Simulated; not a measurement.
Redistribution: C2H4FI + C2H2FI → C2H3FI2 + C2H3F

Species: C2H4FI `CC(F)I`, singlet; C2H2FI `C=C(F)I`, singlet; C2H3FI2 `FC(I)CI`, singlet; C2H3F `C=CF`, singlet. The partners trade H for I; both sit on C, so the bond types are kept.

Shapes, held fixed at every level: PBE0-D4/def2-TZVP. Flexible molecules stand in one conformer, not always the lowest. Programs: an electronic-structure code. The zero-point and thermal change to 298 K, harmonic and unscaled (PBE0-D4/def2-TZVP), is +1.4 kJ/mol.

| level | kind | ΔH(298 K) (kJ/mol) | less CCSD(T)/def2-TZVPP | core time (sum over the molecules) |
| --- | --- | --- | --- | --- |
| SPW92/def2-TZVPP | LDA | +4.3 | +10.2 | 12 s |
| r2SCAN0-D4/def2-TZVPP | global hybrid | -2.4 | +3.5 | 47 s |
| wB97M-V/def2-TZVPP | range-separated hybrid | -2.4 | +3.5 | 1.8 min |
| wB97X-V/def2-TZVPP | range-separated hybrid | -1.4 | +4.5 | 74 s |
| CCSD(T)/def2-SVP | coupled cluster or CI | -5.6 | +0.3 | 79 s |
| CCSD/def2-SVP | coupled cluster or CI | -6.7 | -0.8 | – |
| CCSD/def2-TZVPP | coupled cluster or CI | -6.6 | -0.7 | – |
| CCSD(T)/def2-TZVPP | coupled cluster or CI | -5.9 | 0.0 | 33 min |

The highest level, CCSD(T)/def2-TZVPP, gives ΔH(298 K) = -5.9 kJ/mol; the levels span -6.7 to +4.3. They disagree on the sign: 1 of 8 are positive. The column of differences is taken from that level and isn't an error. No measured value is set beside it here. For atoms past krypton def2 sets carry core potentials with scalar relativity. Outer-core shells of I are correlated, in sets that cover them unevenly. Core time is wall time times threads, on shared x86 and Arm servers, and rough.

Cost: 28 timed runs behind this (inputs of 6 to 8 atoms) took 0.55 s to 6.3 min of wall time each (median 7 s), on 2 to 4 threads (processor not recorded). For example: r2SCAN0-D4/def2-TZVPP single point (4 runs), 2 to 6.5 s each; wB97X-V/def2-TZVPP single point (4 runs), 3.3 to 10 s each; wB97M-V/def2-TZVPP single point (4 runs), 4.1 to 15 s each; CCSD(T)/def2-TZVPP single point (4 runs), 9 s to 6.3 min each. This isn't a like-for-like benchmark. The program was a development build.
